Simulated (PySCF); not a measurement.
Fill in the blanks.

Compound: C5H9O2P.
SMILES: `C=C[C@@H]1C[P@]1(=O)CO`

Conformer (atom-mapped SMILES and torsion angles): `[CH2:1]=[CH:2][C@@H:3]1[CH2:4][P@:5]1(=[O:6])[CH2:7][OH:8]`: C1–C2–C3–C4 133°, C4–P5–C7–O8 100°, H–O8–C7–P5 48°.

```json
{"property": "point group of the GFN2-xTB geometry", "level": "GFN2-xTB", "value": "C1"}
{"property": "rotational constants A, B, C of the GFN2-xTB geometry", "level": "GFN2-xTB", "value": "?"}
{"property": "dipole moment", "level": "wB97X-D/def2-SVPD", "value": "3.65 D"}
{"property": "HOMO energy", "level": "wB97X-D/def2-SVPD", "value": "-8.99 eV"}
{"property": "LUMO energy", "level": "wB97X-D/def2-SVPD", "value": "1.31 eV"}
{"property": "lowest singlet excitation", "level": "TDDFT wB97X-D/def2-SVPD", "value": "6.13 eV (202 nm, f = 0.103)"}
{"property": "strongest line among the 8 lowest singlet transitions", "level": "TDDFT wB97X-D/def2-SVPD", "value": "S7 at 7.55 eV (164 nm, f = 0.143)"}
{"property": "lowest triplet excitation (Tamm–Dancoff)", "level": "TDA wB97X-D/def2-SVPD", "value": "4.43 eV"}
{"property": "static isotropic polarisability", "level": "wB97X-D/def2-SVPD", "value": "88.1 au"}
{"property": "electronic spatial extent ⟨r²⟩ about the centre of nuclear charge", "level": "wB97X-D/def2-SVPD", "value": "1200 bohr²"}
{"property": "13C chemical shifts (computed TMS as zero) by class", "level": "GIAO PBE0/pcSseg-1", "value": "143.7 (1 C), 127.8 (1 C), 67.1 (1 C), 31.4 (1 C), 20.0 (1 C) ppm"}
{"property": "1H chemical shifts (computed TMS as zero) by class", "level": "GIAO PBE0/pcSseg-1", "value": "?"}
{"property": "isotropic shieldings of nuclei other than C and H, by class", "level": "GIAO PBE0/pcSseg-1", "value": "?"}
```

Gas-phase values; electronic properties from PySCF, density fitting. One conformer (not necessarily the lowest) at the GFN2-xTB geometry, without solvent, vibrations or thermal averaging. GFN2-xTB frequencies show an imaginary mode (45i cm⁻¹), so this geometry is no minimum at that level.

(1) The 1H chemical shifts (computed TMS as zero) by class?

(2) The rotational constants A, B, C of the GFN2-xTB geometry?

(3) What are the isotropic shieldings of nuclei other than C and H, by class?

Answers

(1) 5.85 (1 H), 5.52 (1 H), 5.37 (1 H), 4.72 (1 H), 3.71 (1 H), 3.14 (1 H), 2.01 (1 H), 1.88 (1 H), 0.82 (1 H) ppm.

(2) 2.512, 1.296, 1.058 GHz.

(3) 294 (1 O), 333 (1 O), 380 (1 P) ppm.

The principal polarisabilities are 74.0, 91.6 and 98.6 au; their mean is the isotropic value. The vertical singlet–triplet gap S1 − T1 is 1.70 eV (TDDFT singlet less Tamm–Dancoff triplet; S1: HOMO→LUMO, weight 0.88; T1: HOMO−2→LUMO, weight 0.49, beside HOMO→LUMO, weight 0.41). No computed singlet falls in the visible range (750 to 380 nm, 1.65 to 3.26 eV); S1 lies 2.87 eV above its blue end. The rotational constants make it an asymmetric top with κ = (2B − A − C)/(A − C) = -0.67, nearer the prolate limit (−1).

For the TDDFT job (wB97X-D/def2-SVPD), on one thread of an Arm Neoverse V2, shared host, this took 59 s of wall time (with the writing of density and orbital grids) and 1.1 GiB of memory at its peak.
